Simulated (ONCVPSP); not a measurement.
**Logarithmic derivatives: plutonium (Pu), ONCV**

Pu (Z = 94), optimised norm-conserving Vanderbilt (ONCV), made with ONCVPSP 4.0.1 (PBE, scalar-relativistic). Core [Xe] 4f14 5d10 6s2, reference 5f6 6p6 7s2. Waves: 7s: rc 3.80 bohr, ncon 4, nbas 8, qcut 2 1/bohr, 1 projector; 6p: rc 1.75 bohr, ncon 4, nbas 7, qcut 5.1 1/bohr, 3 projectors, debl 2.1 Ha; d scattering state at 0.09 Ha: rc 3.10 bohr, ncon 5, nbas 9, qcut 3.3 1/bohr, 2 projectors, debl 0.7 Ha; 5f: rc 1.20 bohr, ncon 4, nbas 7, qcut 8.4 1/bohr, 1 projector. Local part: polynomial inside 1.10 bohr (lpopt 3, dvloc0 2 Ha). Core correction: polynomial model core, fcfact 0.5.

In the d channel the program set the typed energies aside and used 0.050, 0.750 Ha.

The phase is arctan(r·R′/R) of the radial function R(r), unwrapped; energies in Ha, scanned from -2 to 5 Ha. A pole is an energy at which the radial function vanishes at the test radius. The pseudo phase is shifted by a multiple of π to meet the all-electron one at the reference energy, and phase errors are pseudo minus all-electron; the curves can meet again beyond the range given. Levels narrower than the energy grid can be missing from the lists of poles. n/a: not evaluated, since a narrow level or a reset projector energy made the automatic matching unsafe.

Problem. For each channel, where are the poles, and over which energies does the pseudopotential scatter like the atom?

Solution.

```json
{"channel": "s", "radius (bohr)": "3.86", "reference energy (Ha)": "-0.14", "poles, all-electron": "0.33, 2.46", "poles, pseudo": "0.30, 1.74, 4.19", "unbroken range about the reference energy with phases within 0.05 rad": "n/a", "phase error 1 Ha above the reference energy (rad)": "n/a"}
{"channel": "p", "radius (bohr)": "1.77", "reference energy (Ha)": "-0.82", "poles, all-electron": "1.48", "poles, pseudo": "1.48", "unbroken range about the reference energy with phases within 0.05 rad": "the whole range", "phase error 1 Ha above the reference energy (rad)": "-0.000"}
{"channel": "d", "radius (bohr)": "3.15", "reference energy (Ha)": "0.05", "poles, all-electron": "0.39, 3.03", "poles, pseudo": "0.39, 2.87, 3.75", "unbroken range about the reference energy with phases within 0.05 rad": "below 3.1", "phase error 1 Ha above the reference energy (rad)": "-0.000"}
{"channel": "f", "radius (bohr)": "1.22", "reference energy (Ha)": "-0.07", "poles, all-electron": "3.05", "poles, pseudo": "3.16", "unbroken range about the reference energy with phases within 0.05 rad": "the whole range", "phase error 1 Ha above the reference energy (rad)": "+0.002"}
```

Note: ghosts flagged at negative energy: s at -297.0 eV, s at -51.7 eV; GHOST(+) flagged for d at 96.2 eV, p at 144.3 eV. A true bound ghost makes a file unfit for plane-wave use.

Phases in the s channel:

```json
{"E (Ha)": "-1.98", "all-electron": "1.405", "pseudo": "-1.736"}
{"E (Ha)": "-1.62", "all-electron": "-1.755", "pseudo": "-1.758"}
{"E (Ha)": "-1.26", "all-electron": "-1.796", "pseudo": "-1.798"}
{"E (Ha)": "-0.90", "all-electron": "-1.873", "pseudo": "-1.875"}
{"E (Ha)": "-0.54", "all-electron": "-2.112", "pseudo": "-2.117"}
{"E (Ha)": "-0.18", "all-electron": "-3.918", "pseudo": "-3.919"}
{"E (Ha)": "0.18", "all-electron": "-4.630", "pseudo": "-4.637"}
{"E (Ha)": "0.54", "all-electron": "-4.809", "pseudo": "-4.848"}
{"E (Ha)": "0.90", "all-electron": "-5.069", "pseudo": "-5.867"}
{"E (Ha)": "1.26", "all-electron": "-7.034", "pseudo": "-7.672"}
{"E (Ha)": "1.62", "all-electron": "-7.660", "pseudo": "-7.824"}
{"E (Ha)": "1.98", "all-electron": "-7.778", "pseudo": "-7.912"}
{"E (Ha)": "2.34", "all-electron": "-7.838", "pseudo": "-8.050"}
{"E (Ha)": "2.70", "all-electron": "-7.886", "pseudo": "-9.332"}
{"E (Ha)": "3.06", "all-electron": "-7.943", "pseudo": "-10.771"}
{"E (Ha)": "3.42", "all-electron": "-8.063", "pseudo": "-10.902"}
{"E (Ha)": "3.78", "all-electron": "-9.060", "pseudo": "-10.955"}
{"E (Ha)": "4.14", "all-electron": "-10.736", "pseudo": "-10.991"}
{"E (Ha)": "4.50", "all-electron": "-10.884", "pseudo": "-11.023"}
{"E (Ha)": "4.86", "all-electron": "-10.939", "pseudo": "-11.063"}
```

The phases are scanned on a grid, which can step over a narrow ghost, so a range of agreement may be shorter than given.

The ONCVPSP run behind this took 5.1 s (wall time) on one thread (processor not recorded).
